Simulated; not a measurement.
Species: sum formula SiN3H6Cl (charge 0, singlet). SMILES: [Si](Cl)(N)(N)N

Atoms: N1, Si2, N3, N4, Cl5, H6, H7, H8, H9, H10, H11. Bonds: N1-Si2, N1-H6, N1-H7, Si2-N3, Si2-N4, Si2-Cl5, N3-H8, N3-H9, N4-H10, N4-H11.

Optimised bond lengths (Å) and angles (degrees) at several levels: SVWN5/def2-TZVP with the program; PBE/def2-TZVP with the program; wB97X-V/def2-TZVP with the program.

| coordinate | SVWN5/def2-TZVP | PBE/def2-TZVP | wB97X-V/def2-TZVP |
|---|---|---|---|
| N1-Si2 | 1.695 | 1.717 | 1.704 |
| N1-H6 | 1.017 | 1.015 | 1.007 |
| Si2-N3 | 1.695 | 1.717 | 1.704 |
| Si2-Cl5 | 2.080 | 2.110 | 2.087 |
| Si2-N1-H6 | 122.4 | 120.7 | 122.4 |
| Si2-N1-H7 | 118.4 | 117.4 | 119.1 |
| H6-N1-H7 | 113.0 | 111.6 | 112.6 |
| N1-Si2-N3 | 110.0 | 109.7 | 110.3 |
| N1-Si2-N4 | 110.0 | 109.6 | 110.2 |
